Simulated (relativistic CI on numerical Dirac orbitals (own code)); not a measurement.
**Ts⁴²⁺: computed level list**

Calculated at this level of theory: Dirac-Coulomb-Breit CI, separate exchange-only KLI orbitals for each configuration, model QED (radiative potential, 1s self-energy scaled to tabulated hydrogen-like ionisation energies up to Z = 110 and extrapolated), unscaled Slater integrals (own radial code, finite nucleus).

Configurations in the expansion (outside the closed core [Kr] 4d10): 4f14.5s2.5p6.5d7, 4f14.5s2.5p6.5d6.5f, 4f14.5s2.5p5.5d8, 4f14.5s2.5p6.5d6.5g, 4f14.5s2.5p6.5d6.6s, 4f14.5s2.5p5.5d7.5f, 4f14.5s.5p6.5d8, 4f14.5s2.5p6.5d5.5f.6s, 4f14.5s2.5p6.5d6.6p, 4f14.5s2.5p5.5d7.5g, 4f14.5s.5p6.5d7.5f, 4f14.5s2.5p6.5d5.6s.6p, 4f14.5s2.5p5.5d7.6s, 4f13.5s2.5p6.5d8, 4f14.5s2.5p6.5d5.6s2, 4f14.5s2.5p6.5d4.5f.6s2, 4f14.5s2.5p6.5d4.5g.6s2, 4f14.5s2.5p5.5d5.5f.6s2, 4f14.5p6.5d9, 4f14.5p5.5d10, 4f14.5p5.5d9.5f. Double excitations out of closed p, d and f shells are left out; levels of such configurations are missing from the list, as are those of other unlisted configurations, and high levels can miss mixing partners. These lack a partner that the ground configuration has and come out too high: 4f14.5s2.5p5.5d7.5g, 4f14.5s2.5p5.5d7.6s, 4f13.5s2.5p6.5d8.

The lowest level is 4f14.5s2.5p6.5d7 4F_9/2, with 53 % of that term; Hund's rules for 4f14.5s2.5p6.5d7 give 4F with J = 9/2, in agreement.

| No. | Configuration | Term | J | E (cm⁻¹) | % | jj configuration (%) |
| --- | --- | --- | --- | --- | --- | --- |
| 1 | 4f14.5s2.5p6.5d7 | 4F | 9/2 | 0 | 53 | 5d5/2^3 (99) |
| 2 | 4f14.5s2.5p6.5d7 | 2P | 3/2 | 37131 | 49 | 5d5/2^3 (99) |
| 3 | 4f14.5s2.5p6.5d7 | 2D | 5/2 | 64492 | 52 | 5d5/2^3 (99) |
| 4 | 4f14.5s2.5p6.5d7 | 4F | 7/2 | 396571 | 81 | 5d3/2^3 5d5/2^4 (99) |
| 5 | 4f14.5s2.5p6.5d7 | 4F | 9/2 | 416082 | 40 | 5d3/2^3 5d5/2^4 (99) |
| 6 | 4f14.5s2.5p6.5d7 | 4P | 3/2 | 425947 | 38 | 5d3/2^3 5d5/2^4 (99) |
| 7 | 4f14.5s2.5p6.5d7 | 4P | 5/2 | 430678 | 56 | 5d3/2^3 5d5/2^4 (99) |
| 8 | 4f14.5s2.5p6.5d7 | 2P | 1/2 | 435847 | 51 | 5d3/2^3 5d5/2^4 (99) |
| 9 | 4f14.5s2.5p6.5d7 | 2H | 11/2 | 441176 | 99 | 5d3/2^3 5d5/2^4 (99) |
| 10 | 4f14.5s2.5p6.5d7 | 2F | 7/2 | 462324 | 61 | 5d3/2^3 5d5/2^4 (99) |
| 11 | 4f14.5s2.5p6.5d7 | 2F | 5/2 | 470340 | 55 | 5d3/2^3 5d5/2^4 (99) |
| 12 | 4f14.5s2.5p6.5d7 | 2D | 3/2 | 531006 | 88 | 5d3/2^3 5d5/2^4 (99) |
| 13 | 4f14.5s2.5p6.5d7 | 4F | 5/2 | 815322 | 68 | 5d3/2^2 5d5/2^5 (99) |
| 14 | 4f14.5s2.5p6.5d7 | 4P | 3/2 | 826471 | 37 | 5d3/2^2 5d5/2^5 (99) |
| 15 | 4f14.5s2.5p6.5d7 | 2H | 9/2 | 842864 | 55 | 5d3/2^2 5d5/2^5 (99) |
| 16 | 4f14.5s2.5p6.5d7 | 4P | 1/2 | 844216 | 51 | 5d3/2^2 5d5/2^5 (99) |
| 17 | 4f14.5s2.5p6.5d7 | 2G | 7/2 | 849065 | 47 | 5d3/2^2 5d5/2^5 (99) |
| 18 | 4f14.5s2.5p6.5d7 | 2D | 5/2 | 921679 | 64 | 5d3/2^2 5d5/2^5 (99) |
| 19 | 4f14.5s2.5p6.5d7 | 2D | 3/2 | 1257568 | 50 | 5d3/2 5d5/2^6 (99) |
| 20 | 5d6(3F).5f | 4G° | 9/2 | 1823699 | 21 | 5d5/2^2 5f5/2 (96) |
| 21 | 5d6(3F).5f | 4F° | 7/2 | 1838819 | 19 | 5d5/2^2 5f5/2 (93) |
| 22 | 5d6(3F).5f | 4H° | 11/2 | 1844896 | 21 | 5d5/2^2 5f5/2 (94) |
| 23 | 5d6(3F).5f | 4D° | 5/2 | 1852973 | 19 | 5d5/2^2 5f5/2 (95) |
| 24 | 5d6(3P).5f | 4D° | 1/2 | 1856732 | 52 | 5d5/2^2 5f5/2 (94) |
| 25 | 5d6(3P).5f | 4D° | 3/2 | 1858378 | 27 | 5d5/2^2 5f5/2 (97) |
| 26 | 5d6(1D).5f | 2F° | 5/2 | 1869199 | 23 | 5d5/2^2 5f5/2 (97) |
| 27 | 5d6(3F).5f | 4P° | 3/2 | 1870616 | 18 | 5d5/2^2 5f5/2 (91) |
| 28 | 5d6(3F).5f | 2I° | 13/2 | 1872768 | 22 | 5d5/2^2 5f5/2 (95) |
| 29 | 5d6(1D).5f | 2H° | 9/2 | 1887261 | 22 | 5d5/2^2 5f5/2 (97) |
| 30 | 5d6(1D).5f | 2G° | 7/2 | 1896717 | 20 | 5d5/2^2 5f5/2 (93) |

Energies count from the lowest computed level; ° marks odd parity. Percentages are summed over parent terms; the parents shown are those of the largest component, closed shells are left out there. Filled j subshells are mostly left out of the jj labels.

The mean weight of the leading LS term, summed over parents, in these 30 levels is 45 %, and that of the leading jj configuration (from the same eigenvectors) 97 %, so jj coupling describes them better and the LS labels are nominal.

At this charge energies of transitions that change n are usually good to better than 1 %, and those within a shell (Δn = 0) to a few per cent.

LS names give the leading component of a level, which can be under half, so a name can repeat, a term be missing and a line seem to break the LS rules.

The calculation behind this took 8.1 s (wall time) on one thread of AMD EPYC 9R45 (Zen 5). The host was shared with other jobs.
